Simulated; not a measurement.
Reactions of `C[O][Al]([NH2])[Cl]`.

Gas-phase electronic energies from the program, PBE0-D4/def2-TZVP geometries. CBS: MP2 limit from def2 TZ/QZ plus the TZ coupled-cluster correction, frozen cores. This one scheme is used for every species. Functionals use def2-TZVPP. B3LYP here is the variant with VWN-RPA as its local correlation; programs differ in this. Elements past krypton have def2 core potentials. For Ga, Ge, In outer-core shells are correlated without core-valence functions, which leaves a few kJ/mol of doubt a bond. Scalar relativity is left out up to krypton. Each species was taken in one conformer, which may not be the lowest.

```json
{"reaction": "`C[O][Al]([NH2])[Cl]` + `[OH][In]([SH])[SH]` → `[NH2][Al]([SH])[Cl]` + `C[O][In]([OH])[SH]`", "B3LYP-D4 (kcal/mol)": "23.2", "PBE-D4 (kcal/mol)": "20.6", "ωB97M-V (kcal/mol)": "22.9", "CCSD(T)/CBS(def2) (kcal/mol)": "21.4"}
{"reaction": "`C[O][Al]([NH2])[Cl]` + `C#[C][Ge]([F])([F])[Cl]` → `[NH2][Al]([Cl])[Cl]` + `C#[C][Ge]([F])([F])[O]C`", "B3LYP-D4 (kcal/mol)": "-0.4", "PBE-D4 (kcal/mol)": "-0.6", "ωB97M-V (kcal/mol)": "-1.2", "CCSD(T)/CBS(def2) (kcal/mol)": "-2.4"}
{"reaction": "`C[O][Al]([NH2])[Cl]` + `[NH2][Zn][O][SiH3]` → `[NH2][Al]([NH2])[Cl]` + `C[O][Zn][O][SiH3]`", "B3LYP-D4 (kcal/mol)": "8.7", "PBE-D4 (kcal/mol)": "8.6", "ωB97M-V (kcal/mol)": "8.9", "CCSD(T)/CBS(def2) (kcal/mol)": "8.2"}
{"reaction": "`C[O][Al]([NH2])[Cl]` + `CO[SiH](N)F` → `C[O][Al]([Cl])[O]C` + `N[SiH](N)F`", "B3LYP-D4 (kcal/mol)": "1.1", "PBE-D4 (kcal/mol)": "0.9", "ωB97M-V (kcal/mol)": "1.4", "CCSD(T)/CBS(def2) (kcal/mol)": "1.3"}
{"reaction": "`C[O][Al]([NH2])[Cl]` + `[GaH2][GeH3]` → `C[O][AlH][NH2]` + `[Cl][GaH][GeH3]`", "B3LYP-D4 (kcal/mol)": "6.7", "PBE-D4 (kcal/mol)": "6.2", "ωB97M-V (kcal/mol)": "7.5", "CCSD(T)/CBS(def2) (kcal/mol)": "7.4"}
```

Largest T1 diagnostic: 0.016, for `C[O][In]([OH])[SH]`.

Wall-clock times of runs on species here (6 to 12 atoms): PBE-D4/def2-TZVPP single point (16 runs), 0.7 to 10 s each on 2 to 4 threads, plus one NVIDIA H100 GPU for 3 of the runs; PBE0-D4/def2-TZVP vibrational analysis (13 runs), 24 s to 2.4 min each on 2 to 4 threads, plus one NVIDIA H100 GPU for 2 of the runs. They ran on AMD EPYC 7R13 or Arm Neoverse V1 (where recorded). Some hosts and some GPUs were shared, and the program was a development build.
